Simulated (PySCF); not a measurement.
PySCF input for AlF₂H₃O₂Si, SMILES [OH][Al]([OH])[SiH](F)F, HF/def2-TZVP. Geometry: ωB97X-D3(BJ)/def2-SVP. The structure was generated by enumeration; whether it is a known compound was not checked. Other conformers were not sampled.

```python
import numpy as np
from pyscf import gto, scf, dft, lo
from pyscf.data import radii
from pyscf.prop.polarizability import rks as pol

mol = gto.M(
    atom='''
    Si   -1.23671979   -0.29653128    0.02627346
    F    -1.82912456    0.59062129    1.25691979
    F    -1.83317447    0.34771199   -1.34575657
    Al    1.17214296   -0.11822737    0.01136252
    O     2.04531691   -1.57472337    0.04631561
    O     1.84712153    1.43553295   -0.03053987
    H    -1.83291042   -1.65317006    0.15291762
    H     2.98566034   -1.75846240    0.04585411
    H     2.74465265    1.76855008   -0.04098792
    ''',
    basis='def2-TZVP',
    charge=0,
    spin=0,
    max_memory=1600,
    verbose=4,
)
mf = scf.RHF(mol).density_fit(auxbasis='def2-universal-jkfit')
mf.conv_tol = 1e-10
mf.max_cycle = 100
mf.kernel()
mf.analyze()

# [left out here: the lines that compute and print the populations, bond orders and multipoles]
```

Program output:

```
PySCF version 2.14.0

[INPUT] verbose = 4
[INPUT] num. atoms = 9
[INPUT] num. electrons = 64
[INPUT] charge = 0
[INPUT] spin (= nelec alpha-beta = 2S) = 0
[INPUT] symmetry False subgroup None
[INPUT] Mole.unit = angstrom
[INPUT] Symbol           X                Y                Z      unit          X                Y                Z       unit  Magmom
[INPUT]  1 Si    -1.236719790000  -0.296531280000   0.026273460000 AA   -2.337061695930  -0.560362906567   0.049649643745 Bohr   0.0
[INPUT]  2 F     -1.829124560000   0.590621290000   1.256919790000 AA   -3.456544466116   1.116112481437   2.375234163646 Bohr   0.0
[INPUT]  3 F     -1.833174470000   0.347711990000  -1.345756570000 AA   -3.464197686845   0.657080431328  -2.543111347634 Bohr   0.0
[INPUT]  4 Al     1.172142960000  -0.118227370000   0.011362520000 AA    2.215029173237  -0.223417349728   0.021472050885 Bohr   0.0
[INPUT]  5 O      2.045316910000  -1.574723370000   0.046315610000 AA    3.865088797842  -2.975795891252   0.087523818192 Bohr   0.0
[INPUT]  6 O      1.847121530000   1.435532950000  -0.030539870000 AA    3.490553810488   2.712764118289  -0.057711990180 Bohr   0.0
[INPUT]  7 H     -1.832910420000  -1.653170060000   0.152917620000 AA   -3.463698704662  -3.124038650731   0.288972421420 Bohr   0.0
[INPUT]  8 H      2.985660340000  -1.758462400000   0.045854110000 AA    5.642080343576  -3.323012336345   0.086651709586 Bohr   0.0
[INPUT]  9 H      2.744652650000   1.768550080000  -0.040987920000 AA    5.186641815562   3.342075288778  -0.077455943216 Bohr   0.0

nuclear repulsion = 357.719230422219
number of shells = 82
number of NR pGTOs = 334
number of NR cGTOs = 216
basis = def2-TZVP
ecp = {}


[settings echo left out]
init E= -881.577653226642
  HOMO = -0.317263800133553  LUMO = -0.00235333770115504  gap/eV = 8.56915
cycle= 1 E= -881.429230605346  delta_E= 0.148  |g|=    1  |ddm|= 2.35
  HOMO = -0.397289542421363  LUMO = 0.0350089048772422  gap/eV = 11.76344
cycle= 2 E= -881.564150783889  delta_E= -0.135  |g|= 0.675  |ddm|= 0.828
  HOMO = -0.422703270813798  LUMO = 0.0496012295756013  gap/eV = 12.85206
cycle= 3 E= -881.634988426606  delta_E= -0.0708  |g|= 0.0584  |ddm|= 0.297
  HOMO = -0.413569296850071  LUMO = 0.0590289152449789  gap/eV = 12.86005
cycle= 4 E= -881.636504009872  delta_E= -0.00152  |g|= 0.0144  |ddm|= 0.0914
  HOMO = -0.416100879232197  LUMO = 0.0586605860582647  gap/eV = 12.91892
cycle= 5 E= -881.636612095505  delta_E= -0.000108  |g|= 0.00402  |ddm|= 0.0257
  HOMO = -0.416290238334895  LUMO = 0.0586111763595075  gap/eV = 12.92273
cycle= 6 E= -881.636618681033  delta_E= -6.59e-06  |g|= 0.00162  |ddm|= 0.00554
  HOMO = -0.416317218817234  LUMO = 0.0585996867859329  gap/eV = 12.92315
cycle= 7 E= -881.636619604867  delta_E= -9.24e-07  |g|= 0.000462  |ddm|= 0.00194
  HOMO = -0.416302059807741  LUMO = 0.058624183260314  gap/eV = 12.92340
cycle= 8 E= -881.636619722715  delta_E= -1.18e-07  |g|= 0.000115  |ddm|= 0.000763
  HOMO = -0.416295345725445  LUMO = 0.0586283936529894  gap/eV = 12.92333
cycle= 9 E= -881.63661973238  delta_E= -9.66e-09  |g|= 2.89e-05  |ddm|= 0.000233
  HOMO = -0.416295168691981  LUMO = 0.0586275102470702  gap/eV = 12.92330
cycle= 10 E= -881.636619732835  delta_E= -4.55e-10  |g|= 1.32e-05  |ddm|= 4.58e-05
  HOMO = -0.416294661274662  LUMO = 0.0586277983064692  gap/eV = 12.92330
cycle= 11 E= -881.636619732888  delta_E= -5.28e-11  |g|= 3.72e-06  |ddm|= 1.29e-05
  HOMO = -0.416294662193877  LUMO = 0.0586277484174802  gap/eV = 12.92330
Extra cycle  E= -881.636619732897  delta_E= -9.09e-12  |g|= 2.13e-06  |ddm|= 4.71e-06
converged SCF energy = -881.636619732897
**** SCF Summaries ****
Total Energy =                        -881.636619732896634
Nuclear Repulsion Energy =             357.719230422219027
One-electron Energy =                -1940.830730938158240
Two-electron Energy =                  701.474880783042636
Two-electron Coulomb Energy =          778.057276004040318
DFT Exchange-Correlation Energy =      -76.582395220997682
HOMO-LUMO gap [eV] =                    12.923297044694591
**** MO energy ****
MO #1   energy= -68.8417843176313  occ= 2
MO #2   energy= -58.4856420437415  occ= 2
MO #3   energy= -26.2818961106012  occ= 2
MO #4   energy= -26.2815732305239  occ= 2
MO #5   energy= -20.5504209465214  occ= 2
MO #6   energy= -20.5479316627222  occ= 2
MO #7   energy= -6.18186463745496  occ= 2
MO #8   energy= -4.90046578564218  occ= 2
MO #9   energy= -4.28938565384153  occ= 2
MO #10  energy= -4.28872297325661  occ= 2
MO #11  energy= -4.28791538716577  occ= 2
MO #12  energy= -3.21701069762888  occ= 2
MO #13  energy= -3.21543579043469  occ= 2
MO #14  energy= -3.21429412001698  occ= 2
MO #15  energy= -1.5848086843371   occ= 2
MO #16  energy= -1.56869127420627  occ= 2
MO #17  energy= -1.31884370304926  occ= 2
MO #18  energy= -1.30941046306964  occ= 2
MO #19  energy= -0.78019510856695  occ= 2
MO #20  energy= -0.717984668814146 occ= 2
MO #21  energy= -0.698487677123047 occ= 2
[...]
pop of  0 Si 4f+1         0.00072
pop of  0 Si 4f+2         0.00111
pop of  0 Si 4f+3         0.00133
pop of  1 F 1s            1.99999
pop of  1 F 2s            1.84607
pop of  1 F 3s            0.00146
pop of  1 F 4s            0.00054
pop of  1 F 5s            0.00005
pop of  1 F 2px           1.93202
pop of  1 F 2py           1.90240
pop of  1 F 2pz           1.85860
pop of  1 F 3px           0.00362
pop of  1 F 3py           0.00198
pop of  1 F 3pz           0.00082
pop of  1 F 4px           0.00125
pop of  1 F 4py           0.00163
pop of  1 F 4pz           0.00224
pop of  1 F 3dxy          0.00118
pop of  1 F 3dyz          0.00287
pop of  1 F 3dz^2         0.00203
pop of  1 F 3dxz          0.00190
pop of  1 F 3dx2-y2       0.00086
pop of  1 F 4dxy          0.00020
pop of  1 F 4dyz          0.00047
pop of  1 F 4dz^2         0.00030
pop of  1 F 4dxz          0.00033
pop of  1 F 4dx2-y2       0.00012
pop of  1 F 4f-3          0.00001
pop of  1 F 4f-2          0.00007
pop of  1 F 4f-1          0.00008
pop of  1 F 4f+0          0.00003
pop of  1 F 4f+1          0.00004
pop of  1 F 4f+2          0.00004
pop of  1 F 4f+3          0.00002
pop of  2 F 1s            1.99999
pop of  2 F 2s            1.84611
pop of  2 F 3s            0.00145
pop of  2 F 4s            0.00054
pop of  2 F 5s            0.00005
pop of  2 F 2px           1.93161
pop of  2 F 2py           1.92120
pop of  2 F 2pz           1.84039
pop of  2 F 3px           0.00357
pop of  2 F 3py           0.00212
pop of  2 F 3pz           0.00069
pop of  2 F 4px           0.00125
pop of  2 F 4py           0.00135
pop of  2 F 4pz           0.00251
pop of  2 F 3dxy          0.00079
pop of  2 F 3dyz          0.00241
pop of  2 F 3dz^2         0.00276
pop of  2 F 3dxz          0.00230
pop of  2 F 3dx2-y2       0.00056
pop of  2 F 4dxy          0.00013
pop of  2 F 4dyz          0.00039
pop of  2 F 4dz^2         0.00042
pop of  2 F 4dxz          0.00039
pop of  2 F 4dx2-y2       0.00008
pop of  2 F 4f-3          0.00001
pop of  2 F 4f-2          0.00005
pop of  2 F 4f-1          0.00007
pop of  2 F 4f+0          0.00005
pop of  2 F 4f+1          0.00007
pop of  2 F 4f+2          0.00003
pop of  2 F 4f+3          0.00001
pop of  3 Al 1s           1.99998
pop of  3 Al 2s           1.99933
pop of  3 Al 3s           0.69282
pop of  3 Al 4s           0.00506
pop of  3 Al 5s           0.00040
pop of  3 Al 2px          1.99999
pop of  3 Al 2py          1.99998
pop of  3 Al 2pz          1.99998
pop of  3 Al 3px          0.58795
pop of  3 Al 3py          0.33249
pop of  3 Al 3pz          0.20994
pop of  3 Al 4px          0.01092
pop of  3 Al 4py          0.00643
pop of  3 Al 4pz          0.00091
pop of  3 Al 5px          0.00277
pop of  3 Al 5py          0.00019
pop of  3 Al 5pz          0.00017
pop of  3 Al 6px          0.00020
pop of  3 Al 6py          0.00081
pop of  3 Al 6pz          0.00001
pop of  3 Al 3dxy         0.00874
pop of  3 Al 3dyz         0.01436
pop of  3 Al 3dz^2        0.00363
pop of  3 Al 3dxz         0.00436
pop of  3 Al 3dx2-y2      0.01886
pop of  3 Al 4dxy         0.00293
pop of  3 Al 4dyz         0.00042
pop of  3 Al 4dz^2        0.00047
pop of  3 Al 4dxz         0.00041
pop of  3 Al 4dx2-y2      0.00149
pop of  3 Al 4f-3         0.00215
pop of  3 Al 4f-2         0.00075
pop of  3 Al 4f-1         0.00018
pop of  3 Al 4f+0         0.00130
pop of  3 Al 4f+1         0.00093
pop of  3 Al 4f+2         0.00023
pop of  3 Al 4f+3         0.00190
pop of  4 O 1s            1.99999
pop of  4 O 2s            1.62039
pop of  4 O 3s            0.00237
pop of  4 O 4s            0.00099
pop of  4 O 5s            0.00008
pop of  4 O 2px           1.49908
pop of  4 O 2py           1.81990
pop of  4 O 2pz           1.87488
pop of  4 O 3px           0.00341
pop of  4 O 3py           0.00538
pop of  4 O 3pz           0.00649
pop of  4 O 4px           0.00157
pop of  4 O 4py           0.00268
pop of  4 O 4pz           0.00121
pop of  4 O 3dxy          0.00147
pop of  4 O 3dyz          0.00133
pop of  4 O 3dz^2         0.00178
pop of  4 O 3dxz          0.00012
pop of  4 O 3dx2-y2       0.00387
pop of  4 O 4dxy          0.00030
pop of  4 O 4dyz          0.00019
pop of  4 O 4dz^2         0.00016
pop of  4 O 4dxz          0.00001
pop of  4 O 4dx2-y2       0.00023
pop of  4 O 4f-3          0.00023
pop of  4 O 4f-2          0.00008
pop of  4 O 4f-1          0.00008
pop of  4 O 4f+0          0.00012
pop of  4 O 4f+1          0.00026
pop of  4 O 4f+2          0.00001
pop of  4 O 4f+3          0.00039
pop of  5 O 1s            1.99999
pop of  5 O 2s            1.61593
pop of  5 O 3s            0.00207
pop of  5 O 4s            0.00097
pop of  5 O 5s            0.00007
pop of  5 O 2px           1.54721
pop of  5 O 2py           1.77288
pop of  5 O 2pz           1.87514
pop of  5 O 3px           0.00379
pop of  5 O 3py           0.00498
pop of  5 O 3pz           0.00637
pop of  5 O 4px           0.00146
pop of  5 O 4py           0.00274
pop of  5 O 4pz           0.00122
pop of  5 O 3dxy          0.00147
pop of  5 O 3dyz          0.00119
pop of  5 O 3dz^2         0.00174
pop of  5 O 3dxz          0.00023
pop of  5 O 3dx2-y2       0.00380
pop of  5 O 4dxy          0.00025
pop of  5 O 4dyz          0.00019
pop of  5 O 4dz^2         0.00016
pop of  5 O 4dxz          0.00001
pop of  5 O 4dx2-y2       0.00028
pop of  5 O 4f-3          0.00038
pop of  5 O 4f-2          0.00010
pop of  5 O 4f-1          0.00011
pop of  5 O 4f+0          0.00012
pop of  5 O 4f+1          0.00024
pop of  5 O 4f+2          0.00000
pop of  5 O 4f+3          0.00027
pop of  6 H 1s            1.13983
pop of  6 H 2s            0.00411
pop of  6 H 3s            0.00118
pop of  6 H 2px           0.00146
pop of  6 H 2py           0.00500
pop of  6 H 2pz           0.00019
pop of  7 H 1s            0.63002
pop of  7 H 2s            0.00652
pop of  7 H 3s            0.00558
pop of  7 H 2px           0.00096
pop of  7 H 2py           0.00133
pop of  7 H 2pz           0.00138
pop of  8 H 1s            0.62864
pop of  8 H 2s            0.00665
pop of  8 H 3s            0.00565
pop of  8 H 2px           0.00099
pop of  8 H 2py           0.00129
pop of  8 H 2pz           0.00137
 [note: PySCF takes these on meta-Lowdin orbitals]
 ** Mulliken atomic charges  **
charge of    0Si =      1.17669
charge of    1F =     -0.56325
charge of    2F =     -0.56339
charge of    3Al =      1.08655
charge of    4O =     -0.84906
charge of    5O =     -0.84538
charge of    6H =     -0.15177
charge of    7H =      0.35422
charge of    8H =      0.35540
Dipole moment(X, Y, Z, Debye):  4.27807, -1.14793,  0.10936
Mulliken charges [ 0.7401 -0.421  -0.4213  0.8768 -0.6947 -0.6957 -0.0654  0.3408  0.3404] spin [0. 0. 0. 0. 0. 0. 0. 0. 0.]
lowdin charges [ 0.161  -0.0737 -0.0743  0.0244 -0.1734 -0.1682 -0.0531  0.1786  0.1786] spin [0. 0. 0. 0. 0. 0. 0. 0. 0.]
meta_lowdin charges [ 1.1767 -0.5633 -0.5634  1.0866 -0.8491 -0.8454 -0.1518  0.3542  0.3554] spin [0. 0. 0. 0. 0. 0. 0. 0. 0.]
IAO charges [ 1.253  -0.5936 -0.5938  1.1788 -0.8982 -0.894  -0.1946  0.3705  0.3719] spin [0. 0. 0. 0. 0. 0. 0. 0. 0.]
bond order Si1-F2: Mayer 0.937, Wiberg (Lowdin) 1.598
bond order Si1-F3: Mayer 0.936, Wiberg (Lowdin) 1.597
bond order Si1-Al4: Mayer 0.936, Wiberg (Lowdin) 0.982
bond order Al4-O5: Mayer 1.062, Wiberg (Lowdin) 1.650
bond order Al4-O6: Mayer 1.067, Wiberg (Lowdin) 1.658
bond order Si1-H7: Mayer 0.947, Wiberg (Lowdin) 0.933
bond order Al4-H8: Mayer 0.026, Wiberg (Lowdin) 0.103
bond order O5-H8: Mayer 0.873, Wiberg (Lowdin) 1.031
bond order Al4-H9: Mayer 0.027, Wiberg (Lowdin) 0.102
bond order O6-H9: Mayer 0.872, Wiberg (Lowdin) 1.032
dipole / D [ 4.2781 -1.1479  0.1094] traceless quadrupole (Buckingham) / D A [[10.5485  4.6774 -0.3828]
 [ 4.6774 -7.5211 -0.2309]
 [-0.3828 -0.2309 -3.0273]]
ESP charges [ 0.6473 -0.3266 -0.3247  1.0763 -0.9787 -0.9322 -0.1221  0.4893  0.4715]
Isotropic polarizability 46.8284391614
Polarizability anisotropy 10.6446107269
 [note: both in bohr^3; PySCF takes this anisotropy from the diagonal elements only, so it depends on the axes and lies below that of the full tensor, which here has xy = 2.52]
```

The calculation finished and met its thresholds.
